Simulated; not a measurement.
Species: Pm7+. Configuration: [Kr] 4d10 4f1 5s1 5p6 (not the ground configuration).

Method: scalar-relativistic Kohn-Sham, BLYP, spin-polarised, spherical densities, finite nucleus; open shells are filled with parallel spins first (spin-orbit coupling, left out, can overturn this in heavy ions); Fermi nuclear charge, rms radius 4.962 fm; computed with a radial shooting solver on a logarithmic mesh with Libxc functionals.

Energy parts (eV):
part                      energy
total                 -272325.55
kinetic                290478.05
electron-nucleus      -655682.43
Hartree                 98998.79
exchange-correlation    -6119.96

Orbitals (lengths in bohr, moments of r in powers of bohr; r(max) is where P^2 peaks; r(90%) holds 90 % of the orbital's charge):
orbital  occ.  eigenvalue (eV)   r(max)      <r>  r(90%)
1s up       1        -45142.93  0.01479  0.02318  0.0419
1s down     1        -45142.80  0.01479  0.02318  0.0419
2s up       1        -7442.909  0.08381  0.09898   0.153
2s down     1        -7442.817  0.08381  0.09898   0.153
2p up       3        -6660.209  0.06762  0.08712   0.142
2p down     3        -6660.119  0.06762  0.08712   0.142
3s up       1        -1722.926   0.2387   0.2606   0.382
3s down     1        -1722.376   0.2387   0.2606   0.382
3p up       3        -1477.171   0.2339   0.2589   0.387
3p down     3        -1476.622   0.2339   0.2588   0.387
3d up       5        -1139.850   0.1919   0.2364   0.369
3d down     5        -1139.405   0.1919   0.2363   0.369
4s up       1        -438.8729   0.5492   0.5864   0.840
4s down     1        -437.5862   0.5493   0.5863   0.840
4p up       3        -357.0824   0.5719   0.6178   0.895
4p down     3        -355.7941   0.5719   0.6176   0.895
4d up       5        -241.2769   0.5939   0.6655   0.993
4d down     5        -239.9509   0.5939   0.6651   0.992
5s up       1        -137.2748    1.202    1.278    1.80
5s down     0        -135.7041    1.203    1.282    1.81
4f up       1        -114.9697   0.5874   0.7720    1.24
4f down     0        -113.5405   0.5873   0.7714    1.24
5p up       3        -112.8540    1.311    1.405    1.99
5p down     3        -111.4529    1.315    1.412    2.01

The highest occupied level is 5p down at -111.45 eV. The configuration is held as typed, so some empty levels lie below it. Spin moment in Bohr magnetons: 2.

Timing: the run behind this took 0.3 s of wall time on one thread (processor not recorded).
